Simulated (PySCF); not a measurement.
Gas-phase reaction: 2 SiF3 + 4 (CH3)3SiH + CH2FCF3 ⇌ 4 (CH3)2SiF2 + 2 (CH3)3SiF

Computed with PySCF and rigid-rotor harmonic-oscillator thermochemistry at 1 bar. † marks an energy on the PBE0/def2-TZVP geometry and frequencies. CCSD(T) freezes the core. Open shells (unrestricted): SiF3 (multiplicity 2); the rest are closed-shell singlets. CCSD(T) isn't extrapolated to the basis-set limit. The harmonic model lacks anharmonicity and excited electronic states, which grow with temperature; levels with a mode under 35 cm⁻¹ are left out. Internal rotation in (CH3)3SiH, CH2FCF3, (CH3)2SiF2, (CH3)3SiF is treated as a harmonic vibration of one conformer, which makes the entropy rough.

ΔH° and ΔS° at 298 K: BLYP/def2-TZVP† -1240 kJ, -149 J/K; CCSD(T)/def2-SVP† -1200 kJ, -149 J/K; M06-2X/def2-TZVP† -1308 kJ, -149 J/K.

Q: With the heat capacities included, give log10 K (1 bar) at 800, 1000, 1600, 1800, 2500 K from BLYP/def2-TZVP†, CCSD(T)/def2-SVP†, M06-2X/def2-TZVP†.

A: 
```csv
T (K),BLYP/def2-TZVP†,CCSD(T)/def2-SVP†,M06-2X/def2-TZVP†
800,73.6,71.0,78.0
1000,57.5,55.4,61.1
1600,33.5,32.2,35.7
1800,29.1,27.9,31.0
2500,19.2,18.3,20.6
```
